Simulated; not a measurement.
Isolated molecules relaxed with PBE0-D4/def2-TZVP; ΔE leaves out vibrations. CCSD(T)/CBS is the MP2 limit (def2-TZVPP, def2-QZVPP) plus CCSD(T) − MP2 in def2-TZVPP, frozen cores. This one scheme is used for every species. Functionals use def2-TZVPP. For Ti outer-core shells are correlated without core-valence functions, which leaves a few kJ/mol of doubt a bond. Scalar relativity is left out up to krypton. One conformer a species, not always the lowest.

Reaction (ligand exchange at a Ti–C bond): `C#[C][Ti]([OH])([F])[F]` + CH₃OH → `C[O][Ti]([OH])([F])[F]` + acetylene

**Question.** Is it downhill or uphill in electronic energy at CCSD(T)/CBS, and by how much? (An estimate is asked.)

**Answer.** The calculation gave: Downhill: ΔE = -114.7 kJ/mol.

**Question.** What do these levels give: ωB97X-V, B2PLYP, MP2/def2-TZVPP, CCSD/def2-TZVPP, HF/def2-QZVPP, CCSD/CBS(def2)? (Estimate.)

**Answer.** The program gave: ωB97X-V -118.0, B2PLYP -119.6, MP2/def2-TZVPP -116.2, CCSD/def2-TZVPP -114.2, HF/def2-QZVPP -116.5, CCSD/CBS(def2) -114.9 kJ/mol.

Largest T1 diagnostic among the species: 0.023, so the coupled-cluster value is less sure than usual.

Wall times of runs on species here: CCSD(T)/def2-QZVPP single point (2 runs), 10 to 87 s each. They ran on 2 threads (processor not recorded). Development build of the program.
